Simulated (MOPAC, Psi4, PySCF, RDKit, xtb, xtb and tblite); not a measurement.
Two geometries of SMILES C=C[SiH2]C(=O)O, relaxed at GFN2-xTB with one dihedral held; other torsions can differ between them too.

Structure A

```
12

C     -2.6851    -0.3801    -0.2467
C     -1.4750    -0.3395     0.2916
Si     0.0982    -0.9236    -0.5551
C      1.4477     0.4160    -0.2684
O      2.5793     0.3556    -0.6794
O      1.0190     1.4548     0.4614
H     -3.5650    -0.0360     0.2754
H     -2.8511    -0.7620    -1.2409
H     -1.3773     0.0597     1.2952
H      0.6118    -2.1586     0.0481
H     -0.0593    -1.0832    -2.0019
H      1.7289     2.1089     0.5883
```

Structure B

```
12

C     -1.7451     0.6429     0.9830
C     -1.5184    -0.4748     0.3054
Si     0.1213    -0.9590    -0.4731
C      1.4462     0.3998    -0.1766
O      1.3344     1.4458     0.4123
O      2.6059     0.0343    -0.7399
H     -2.7093     0.8731     1.4116
H     -0.9698     1.3753     1.1351
H     -2.3350    -1.1783     0.1813
H      0.6644    -2.1868     0.1184
H      0.0120    -1.1041    -1.9289
H      3.2923     0.7112    -0.6011
```

Question: Which is lower in energy at the level DF-MP2 (frozen core)/cc-pVTZ // GFN2-xTB run with Psi4 1.11, and by how much?

Answer: B is lower, by 0.65 kcal/mol (dihedral C2–Si3–C4–O5: 180° in A, 0° in B).

E(B) − E(A) in kcal/mol at the other levels, on the same two geometries: GFN2-xTB (xtb and tblite) -0.58; MMFF94 // GFN2-xTB (RDKit) 3.66; PBE/def2-TZVP // GFN2-xTB (Psi4) -0.42; PBE-D3(BJ)/def2-TZVP // GFN2-xTB (Psi4) -0.59; M06-2X/def2-TZVP // GFN2-xTB (Psi4) -0.67; HF/cc-pVTZ // GFN2-xTB (Psi4) -0.44; UFF // GFN2-xTB (RDKit) 4.12; AM1, restricted, heats of formation // GFN2-xTB (MOPAC) -1.48; PM6, restricted, heats of formation // GFN2-xTB (MOPAC) -0.97; GFN1-xTB // GFN2-xTB (xtb) -1.60; restricted B3LYP/6-31G*, spherical d, density fitting // GFN2-xTB (PySCF) -0.89; restricted BP86/6-31G*, spherical d, density fitting // GFN2-xTB (PySCF) -0.80; restricted Hartree-Fock/6-31G*, spherical d, density fitting // GFN2-xTB (PySCF) -0.63; restricted MP2 (frozen core)/6-31G*, spherical d // GFN2-xTB (PySCF) -0.78.
